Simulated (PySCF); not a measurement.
Record of a relaxation.

Compound: Ga(SeMe2)F3, C2H6F3GaSe.
Bonds: Ga1–Se2, Ga1–F11, Ga1–F12, Ga1–F13, Se2–C3, Se2–C4. Hydrogens: H5, H6, H7 on C3; H8, H9, H10 on C4.

Computed by this run: PBE0-D3(BJ)/def2-SVP geometry optimisation, gas phase in PySCF 2.14.0; density fitting, grid level 1; the optimiser is geomeTRIC in internal coordinates, started from a GFN2-xTB structure with every atom displaced at random (about 0.03 Å). 13 of its 16 geometries are shown. The frame can shift and turn from step to step; on so coarse a grid that alone can change the energy by a few meV, and forces under 0.02 eV/Å are noise.

Step 0: E = -128006.3849 eV, largest atomic force 4.622 eV/Å
```
atom  x, y, z in Å  |  force x, y, z in eV/Å
Ga1     0.609    0.736   -1.705   -4.317   1.640   0.185
Se2     0.485    0.686    0.799    2.016   0.269  -0.119
C3      0.932   -1.190    0.889    3.023   0.178   0.314
C4     -1.334    0.509    0.866   -4.080  -0.330   1.831
H5      0.480   -1.756    0.091   -0.514  -0.238  -0.493
H6      0.704   -1.552    1.889   -0.298  -0.218   0.226
H7      2.100   -1.257    0.781   -2.054   0.174   0.086
H8     -1.711   -0.167    0.079    0.215   0.016   0.117
H9     -1.729    0.151    1.919    1.026   0.397  -1.849
H10    -1.879    1.478    0.732    0.741  -0.316  -0.157
F11     2.187    0.687   -2.219    2.976  -0.216  -0.839
F12    -0.342    2.268   -2.078    0.951  -1.355   0.484
F13    -0.470   -0.645   -2.021    0.315  -0.001   0.213
```

Step 1: E = -128006.9796 eV, largest atomic force 0.876 eV/Å
```
atom  x, y, z in Å  |  force x, y, z in eV/Å
Ga1     0.577    0.751   -1.699   -0.739   0.383  -0.077
Se2     0.516    0.689    0.802    0.250   0.028   0.104
C3      0.979   -1.192    0.881    0.122  -0.121   0.133
C4     -1.395    0.517    0.869   -0.876   0.028   0.009
H5      0.470   -1.725    0.066   -0.095   0.048   0.054
H6      0.734   -1.584    1.877   -0.135  -0.023  -0.064
H7      2.064   -1.259    0.744    0.111   0.054  -0.076
H8     -1.757   -0.155    0.078    0.241  -0.018  -0.049
H9     -1.728    0.162    1.851    0.226  -0.121   0.114
H10    -1.855    1.503    0.716    0.270   0.085  -0.123
F11     2.229    0.708   -2.235    0.336  -0.107  -0.048
F12    -0.360    2.216   -2.002    0.151  -0.089   0.034
F13    -0.443   -0.681   -1.926    0.138  -0.148  -0.010
```

Step 2: E = -128007.0230 eV, largest atomic force 0.245 eV/Å
```
atom  x, y, z in Å  |  force x, y, z in eV/Å
Ga1     0.549    0.766   -1.698   -0.089   0.042  -0.004
Se2     0.522    0.689    0.815    0.224   0.019   0.061
C3      0.976   -1.197    0.887   -0.054  -0.046   0.028
C4     -1.401    0.517    0.865   -0.231   0.025  -0.078
H5      0.440   -1.705    0.074    0.017   0.007   0.025
H6      0.712   -1.597    1.875   -0.025   0.009  -0.026
H7      2.059   -1.268    0.735    0.059  -0.005  -0.032
H8     -1.713   -0.158    0.057    0.036  -0.015  -0.004
H9     -1.710    0.147    1.848    0.009  -0.029   0.071
H10    -1.815    1.518    0.691    0.024   0.011  -0.018
F11     2.220    0.726   -2.221   -0.025  -0.063   0.033
F12    -0.390    2.216   -1.993   -0.032   0.116  -0.031
F13    -0.418   -0.706   -1.913    0.087  -0.072  -0.024
```

Step 4: E = -128007.0317 eV, largest atomic force 0.071 eV/Å
```
atom  x, y, z in Å  |  force x, y, z in eV/Å
Ga1     0.535    0.782   -1.688   -0.005   0.022   0.014
Se2     0.533    0.687    0.830   -0.013  -0.009   0.004
C3      0.973   -1.205    0.885   -0.022   0.005  -0.015
C4     -1.407    0.520    0.860    0.071   0.001  -0.007
H5      0.434   -1.699    0.067    0.010  -0.001  -0.011
H6      0.698   -1.610    1.867    0.011   0.001   0.006
H7      2.057   -1.284    0.729   -0.003  -0.004   0.008
H8     -1.697   -0.164    0.052   -0.012  -0.006   0.005
H9     -1.719    0.156    1.846   -0.020   0.012  -0.004
H10    -1.806    1.524    0.668   -0.019  -0.007  -0.001
F11     2.214    0.737   -2.188   -0.015  -0.011   0.011
F12    -0.411    2.229   -1.993    0.003  -0.003  -0.002
F13    -0.372   -0.726   -1.912    0.015  -0.002  -0.010
```

Step 5: E = -128007.0323 eV, largest atomic force 0.040 eV/Å
```
atom  x, y, z in Å  |  force x, y, z in eV/Å
Ga1     0.536    0.788   -1.681   -0.005   0.006   0.007
Se2     0.532    0.685    0.836   -0.036  -0.006  -0.002
C3      0.970   -1.207    0.882    0.005   0.000  -0.011
C4     -1.408    0.520    0.857    0.038  -0.002   0.011
H5      0.438   -1.697    0.057   -0.001   0.002  -0.004
H6      0.692   -1.617    1.861    0.001  -0.003   0.001
H7      2.055   -1.286    0.732   -0.002   0.001   0.007
H8     -1.695   -0.171    0.054   -0.004  -0.003   0.000
H9     -1.728    0.164    1.844   -0.006   0.005  -0.004
H10    -1.809    1.521    0.656   -0.003  -0.003  -0.009
F11     2.217    0.741   -2.171    0.019   0.002   0.000
F12    -0.411    2.233   -1.990   -0.001  -0.004   0.002
F13    -0.358   -0.726   -1.916   -0.004   0.004  -0.001
```

Step 6: E = -128007.0327 eV, largest atomic force 0.025 eV/Å
```
atom  x, y, z in Å  |  force x, y, z in eV/Å
Ga1     0.540    0.794   -1.674    0.004  -0.004   0.000
Se2     0.528    0.683    0.841   -0.025  -0.002  -0.001
C3      0.968   -1.209    0.880    0.016  -0.004  -0.005
C4     -1.410    0.517    0.854    0.000  -0.002   0.011
H5      0.442   -1.695    0.048   -0.005   0.001   0.002
H6      0.686   -1.625    1.855   -0.006  -0.004  -0.003
H7      2.054   -1.285    0.736    0.000   0.003   0.004
H8     -1.695   -0.180    0.056    0.002   0.000  -0.002
H9     -1.738    0.170    1.842    0.002  -0.001   0.001
H10    -1.812    1.517    0.643    0.005  -0.002  -0.011
F11     2.224    0.746   -2.154    0.024   0.009  -0.002
F12    -0.407    2.238   -1.986   -0.004   0.000   0.002
F13    -0.348   -0.722   -1.919   -0.011   0.006   0.004
```

Step 8: E = -128007.0336 eV, largest atomic force 0.070 eV/Å
```
atom  x, y, z in Å  |  force x, y, z in eV/Å
Ga1     0.565    0.820   -1.647    0.031  -0.021  -0.013
Se2     0.505    0.671    0.863    0.028   0.003   0.006
C3      0.961   -1.218    0.873    0.012  -0.001   0.012
C4     -1.429    0.500    0.839   -0.070  -0.005  -0.007
H5      0.462   -1.690    0.017   -0.004  -0.002   0.006
H6      0.657   -1.657    1.831   -0.010  -0.003  -0.006
H7      2.051   -1.280    0.758    0.002   0.002  -0.005
H8     -1.697   -0.218    0.053    0.010   0.002  -0.004
H9     -1.783    0.182    1.827    0.010  -0.009   0.004
H10    -1.827    1.492    0.587    0.009   0.001  -0.002
F11     2.261    0.779   -2.085   -0.006   0.019   0.000
F12    -0.382    2.263   -1.962   -0.002   0.008   0.001
F13    -0.313   -0.695   -1.932   -0.010   0.006   0.008
```

Step 9: E = -128007.0341 eV, largest atomic force 0.058 eV/Å
```
atom  x, y, z in Å  |  force x, y, z in eV/Å
Ga1     0.581    0.837   -1.632    0.029  -0.016  -0.008
Se2     0.492    0.664    0.876    0.035   0.003   0.007
C3      0.957   -1.223    0.872   -0.003   0.002   0.013
C4     -1.441    0.487    0.827   -0.055  -0.003  -0.018
H5      0.472   -1.688    0.004    0.001  -0.002   0.003
H6      0.640   -1.675    1.820   -0.004   0.000  -0.003
H7      2.049   -1.278    0.774    0.001   0.000  -0.005
H8     -1.696   -0.238    0.042    0.008   0.001  -0.004
H9     -1.808    0.177    1.813    0.006  -0.009   0.002
H10    -1.836    1.475    0.558    0.003   0.000   0.006
F11     2.283    0.807   -2.050   -0.021   0.015  -0.002
F12    -0.368    2.280   -1.945    0.002   0.008   0.001
F13    -0.293   -0.676   -1.938   -0.001   0.001   0.005
```

Step 10: E = -128007.0347 eV, largest atomic force 0.024 eV/Å
```
atom  x, y, z in Å  |  force x, y, z in eV/Å
Ga1     0.595    0.853   -1.620    0.011  -0.004   0.003
Se2     0.481    0.658    0.886    0.020   0.002   0.003
C3      0.954   -1.228    0.875   -0.017   0.004   0.009
C4     -1.452    0.474    0.813   -0.012   0.001  -0.018
H5      0.480   -1.688   -0.001    0.006   0.000  -0.002
H6      0.626   -1.688    1.815    0.004   0.003   0.002
H7      2.048   -1.278    0.789    0.000  -0.003  -0.002
H8     -1.693   -0.251    0.024    0.002   0.000  -0.003
H9     -1.828    0.162    1.795   -0.002  -0.007  -0.002
H10    -1.845    1.462    0.540   -0.005  -0.001   0.011
F11     2.300    0.838   -2.027   -0.023   0.005  -0.003
F12    -0.359    2.294   -1.927    0.005   0.005   0.002
F13    -0.276   -0.660   -1.941    0.010  -0.005  -0.001
```

Step 11: E = -128007.0353 eV, largest atomic force 0.032 eV/Å
```
atom  x, y, z in Å  |  force x, y, z in eV/Å
Ga1     0.605    0.864   -1.611   -0.009   0.007   0.011
Se2     0.475    0.654    0.894   -0.004   0.002  -0.004
C3      0.952   -1.230    0.880   -0.020   0.002   0.002
C4     -1.459    0.464    0.801    0.030   0.005  -0.009
H5      0.484   -1.688   -0.001    0.007   0.002  -0.005
H6      0.617   -1.694    1.816    0.008   0.003   0.005
H7      2.046   -1.279    0.801   -0.001  -0.003   0.002
H8     -1.688   -0.254    0.003   -0.004   0.000  -0.002
H9     -1.841    0.140    1.777   -0.008  -0.005  -0.006
H10    -1.852    1.453    0.535   -0.010  -0.001   0.011
F11     2.309    0.866   -2.017   -0.010  -0.005  -0.003
F12    -0.357    2.301   -1.913    0.006   0.001   0.002
F13    -0.260   -0.651   -1.941    0.016  -0.008  -0.005
```

Step 12: E = -128007.0360 eV, largest atomic force 0.049 eV/Å
```
atom  x, y, z in Å  |  force x, y, z in eV/Å
Ga1     0.613    0.872   -1.604   -0.022   0.012   0.013
Se2     0.469    0.652    0.901   -0.024   0.003  -0.010
C3      0.948   -1.231    0.885   -0.011  -0.001  -0.002
C4     -1.464    0.456    0.789    0.048   0.007   0.003
H5      0.487   -1.688    0.000    0.004   0.003  -0.004
H6      0.609   -1.697    1.818    0.006   0.003   0.005
H7      2.043   -1.279    0.812   -0.001   0.000   0.005
H8     -1.683   -0.251   -0.021   -0.008   0.000  -0.001
H9     -1.851    0.116    1.757   -0.009  -0.003  -0.007
H10    -1.860    1.448    0.536   -0.009  -0.001   0.006
F11     2.317    0.893   -2.009    0.007  -0.011  -0.003
F12    -0.357    2.305   -1.901    0.003  -0.003   0.003
F13    -0.239   -0.647   -1.942    0.015  -0.006  -0.007
```

Step 14: E = -128007.0374 eV, largest atomic force under 0.02 eV/Å
```
atom  x, y, z in Å  |  force x, y, z in eV/Å
Ga1     0.628    0.881   -1.593   -0.009   0.003  -0.001
Se2     0.456    0.652    0.908   -0.014   0.004  -0.009
C3      0.941   -1.230    0.896    0.008  -0.002   0.000
C4     -1.474    0.447    0.771    0.010   0.002   0.009
H5      0.494   -1.686    0.003   -0.002   0.001   0.002
H6      0.592   -1.697    1.824   -0.004   0.000   0.000
H7      2.036   -1.274    0.837    0.000   0.003   0.004
H8     -1.681   -0.241   -0.060   -0.003   0.000  -0.001
H9     -1.869    0.077    1.724    0.000  -0.002  -0.001
H10    -1.877    1.442    0.542    0.001   0.000  -0.003
F11     2.333    0.927   -1.988    0.013  -0.007   0.001
F12    -0.360    2.302   -1.893   -0.005  -0.004   0.002
F13    -0.190   -0.652   -1.950    0.002   0.002  -0.002
```

Step 15: E = -128007.0376 eV, largest atomic force under 0.02 eV/Å
```
atom  x, y, z in Å  |  force x, y, z in eV/Å
Ga1     0.631    0.880   -1.594    0.003  -0.001  -0.006
Se2     0.452    0.655    0.907    0.001   0.003  -0.004
C3      0.940   -1.227    0.899    0.007   0.001   0.002
C4     -1.476    0.447    0.768   -0.010  -0.002   0.004
H5      0.497   -1.685    0.005   -0.001  -0.001   0.002
H6      0.589   -1.693    1.827   -0.004   0.000  -0.002
H7      2.036   -1.270    0.844    0.001   0.002   0.002
H8     -1.683   -0.239   -0.064    0.001   0.000  -0.001
H9     -1.871    0.073    1.721    0.002   0.000   0.001
H10    -1.881    1.442    0.543    0.002   0.000  -0.003
F11     2.338    0.926   -1.984    0.004  -0.002   0.003
F12    -0.359    2.297   -1.897   -0.004  -0.002   0.001
F13    -0.181   -0.657   -1.953   -0.002   0.002   0.001
```

**Question.** Summarise the path.

**Answer.** The energy falls by 62.98 kJ/mol from step 0 to step 15; nine tenths of that is first reached at step 1. It falls at every step. The largest force goes from 4.622 to under 0.02 eV/Å. Among the bonds Se2–C4 changes most, from 1.829 to 1.944 Å; the atoms move by 0.102 Å rms after alignment.

**Question.** Follow the three bonds and two angles with the largest change from start to end.

**Answer.** 
| step | E above end (kJ/mol) | largest force (eV/Å) | Se2–C4 (Å) | Ga1–F11 (Å) | Ga1–F12 (Å) | H9–C4–H10 (°) | Se2–C4–H10 (°) |
| --- | --- | --- | --- | --- | --- | --- | --- |
| 0 | 62.98 | 4.622 | 1.829 | 1.661 | 1.841 | 101.9 | 113.3 |
| 1 | 5.60 | 0.876 | 1.920 | 1.738 | 1.765 | 106.7 | 109.4 |
| 2 | 1.41 | 0.245 | 1.931 | 1.752 | 1.753 | 110.1 | 106.9 |
| 3 | 0.73 | 0.077 | 1.943 | 1.754 | 1.757 | 111.0 | 106.3 |
| 4 | 0.58 | 0.071 | 1.947 | 1.752 | 1.756 | 110.9 | 106.4 |
| 5 | 0.51 | 0.040 | 1.947 | 1.751 | 1.755 | 110.7 | 106.5 |
| 6 | 0.48 | 0.025 | 1.945 | 1.751 | 1.755 | 110.6 | 106.6 |
| 7 | 0.43 | 0.049 | 1.943 | 1.752 | 1.755 | 110.5 | 106.6 |
| 8 | 0.39 | 0.070 | 1.942 | 1.753 | 1.755 | 110.6 | 106.5 |
| 9 | 0.34 | 0.058 | 1.942 | 1.753 | 1.755 | 110.7 | 106.4 |
| 10 | 0.29 | 0.024 | 1.943 | 1.753 | 1.755 | 110.8 | 106.3 |
| 11 | 0.23 | 0.032 | 1.945 | 1.752 | 1.756 | 110.9 | 106.2 |
| 12 | 0.16 | 0.049 | 1.946 | 1.751 | 1.756 | 110.9 | 106.3 |
| 13 | 0.08 | 0.039 | 1.946 | 1.751 | 1.756 | 110.8 | 106.4 |
| 14 | 0.02 | under 0.02 | 1.945 | 1.751 | 1.756 | 110.8 | 106.4 |
| 15 | 0.00 | under 0.02 | 1.944 | 1.751 | 1.756 | 110.7 | 106.5 |

What follows is the cost of the whole optimisation. Time: 3.8 min; peak memory 0.74 GiB. Hardware: Arm Neoverse V2, one thread, on a shared host.
